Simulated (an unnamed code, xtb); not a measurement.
Gas-phase reaction R1 + 2 R2 → P1, each structure at its B3LYP-D3(BJ)/def2-TZVP stationary point, reached from a drawn start (curvature not checked).
R1, F2H2 (SMILES F.F) (charge 0, multiplicity 1, Z-matrix in Å and degrees):
```
F
H 1 0.9278
H 1 1.8047 2 113.21
F 3 0.9319 1 165.27 2 0.00
```
P1, F4H4 (SMILES F.F.F.F) (charge 0, multiplicity 1):
```xyz
8

F     -3.725    -0.778     0.000
H     -2.987    -0.202     0.000
F     -1.540     0.719     0.000
H     -0.736     0.224     0.000
F      0.687    -0.588     0.000
H      1.503    -0.117     0.000
F      3.006     0.620     0.000
H      3.791     0.122     0.000
```
R2, HF (SMILES F) (charge 0, multiplicity 1):
```xyz
2

F      0.0000     0.0000     0.4622
H      0.0000     0.0000    -0.4622
```

P less R. No zero-point or thermal terms. One arrangement of each flexible species, with no search for the lowest. No counterpoise correction.

Cores are frozen in the correlated methods. CBS(a, b) extrapolates the correlation energy as X⁻³ and adds the Hartree–Fock energy of set b.

The values were computed with the unnamed code (Gaussian orbitals); xtb for the GFN methods. All values are computed, each at the level named.

**Question.** Give the reaction energy at the level MP2/CBS(aug-cc-pVTZ, aug-cc-pVQZ) + ΔCCSD(T)/aug-cc-pVTZ.

**Answer.** -13.1 kcal/mol

**Question.** What reaction energy does wB97M-V/def2-TZVPPD give?

**Answer.** -13.2 kcal/mol

**Question.** Predict the reaction energy from GFN2-xTB.

**Answer.** -13.7 kcal/mol

The unnamed code is a quantum-chemistry and plane-wave program.
